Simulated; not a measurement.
The numbers below are computed, except where a source is named.
Es2+, 97 electrons, occupied as [Rn] 5f11. Code: a radial shooting solver on a logarithmic mesh with Libxc functionals. Model: scalar-relativistic Kohn-Sham, BLYP, spin-polarised, spherical densities, finite nucleus; open shells are filled with parallel spins first (spin-orbit coupling, left out, can overturn this in heavy ions); Fermi nuclear charge, rms radius 5.85 fm (estimated from 0.836 A^(1/3) + 0.57 fm).

Normalised radial functions P(r) = r R(r), r in bohr:

```
   r/bohr * 6p down (the largest magnitude, 0.921, reaches the edge; | marks zero)
0.0005075                             *
0.0007879                             *
 0.001223                             *
   0.0019                             *
  0.00295                             *
  0.00458                             |*
 0.007111                             | *
  0.01104                             |  *
  0.01714                             |   *
  0.02662                             |    *
  0.04133                             |  *
  0.06418                          *  |
  0.09965                      *      |
   0.1547                             *
   0.2402                             |         *
    0.373                          *  |
   0.5792                *            |
   0.8994                             |         *
    1.396                             |                          *
    2.168                             |                *
    3.367                             |   *
    5.227                             *
```

6p down: eigenvalue -38.347 eV, 4 radial nodes at r = 0.0539, 0.153, 0.348, 0.774 bohr, <r> = 1.63 bohr, 90 % of the charge inside 2.37 bohr.

Run time: the run behind this took 0.3 s of wall time on one thread (processor not recorded).
